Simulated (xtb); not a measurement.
OS (SMILES O=S), triplet, geometry from GFN2-xTB.

Input for xtb:
```
$ xtb mol.xyz --gfn 2 --uhf 2 --etemp 5000 --json

# file mol.xyz
2

O     -0.00000000    -0.00000000    -0.97800273
S      0.00000000     0.00000000     0.48900137
```

**Question.** What does this run give for the dipole moment, partial charges in atom order, total energy (a free energy at this electronic temperature)?

**Answer.** 
```yaml
dipole_moment: 1.80 D
partial_charges_in_atom_order: O1 -0.31, S2 0.31
total energy (a free energy at this electronic temperature): -7.2355 Eh
```
